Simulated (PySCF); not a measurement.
## How methods differ on the ionisation energy of No⁸⁴⁺

No⁸⁴⁺ [Ar] → No⁸⁵⁺ [Ne] 3s2 3p5 [3p1/2^2 3p3/2^3, M_J = 3/2], as a difference of total energies. Calculation: PySCF 2.14, in an uncontracted even-tempered set (17 s from 36 bohr⁻², ratio 2.4; 15 p from 47 bohr⁻², ratio 2.4; 4 d from 160 bohr⁻², ratio 2.6; 4 f from 250 bohr⁻², ratio 2.6); the two-component X2C-1e Hamiltonian. Correlated levels: 1s2 frozen; the 50 highest virtual spinors dropped. "Screened" scales the spin-orbit matrix elements by Boettger's factors to mimic the two-electron term; Breit and QED terms are absent.

```
                    method  ionisation energy (eV)
           GHF (spin-free)                 12876.0
          GMP2 (spin-free)                 12877.4
 GHF (screened spin-orbit)                 12432.0
GMP2 (screened spin-orbit)                 12433.4
```

Breit and QED terms and the two-electron picture change are absent.

The spin-free rows lack the spin-orbit shift.

For comparison: 12420 ± 200 eV (theoretical estimate listed by NIST; NIST Atomic Spectra Database, ionization energies).
